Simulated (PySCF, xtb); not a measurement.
C3H6BN3, SMILES C#C/C=N/B(N)N.

The structure is a stationary point at B3LYP-D3(BJ)/def2-SVP. The structure was generated by enumeration; whether it is a known compound was not checked. Other conformers were not sampled.

Level of theory: C-PCM-PBE0/def2-SVP run with PySCF.

The values are the electrostatic part of the solvation free energy, E(continuum) − E(gas) at the gas-phase geometry, in a cavity of scaled van der Waals radii (PySCF's table); cavitation and dispersion terms are not included. In vacuum the orbital gap is 5.57 eV. The dipole moment in vacuum is 1.74 D.

Computed values in water (ε = 78.36), N,N-dimethylformamide (ε = 37.22), chlorobenzene (ε = 5.70):
```json
[
 {"solvent": "water", "ε": "78.36", "ΔG(elec) (kcal/mol)": "-9.1", "dipole (D)": "2.10", "gap (eV)": "5.33"},
 {"solvent": "N,N-dimethylformamide", "ε": "37.22", "ΔG(elec) (kcal/mol)": "-8.9", "dipole (D)": "2.10", "gap (eV)": "5.33"},
 {"solvent": "chlorobenzene", "ε": "5.70", "ΔG(elec) (kcal/mol)": "-7.4", "dipole (D)": "2.03", "gap (eV)": "5.38"}
]
```

For comparison, GFN2-xTB/ALPB(water) (xtb, at the GFN2-xTB geometry, all terms of that model) gives -6.2 kcal/mol.
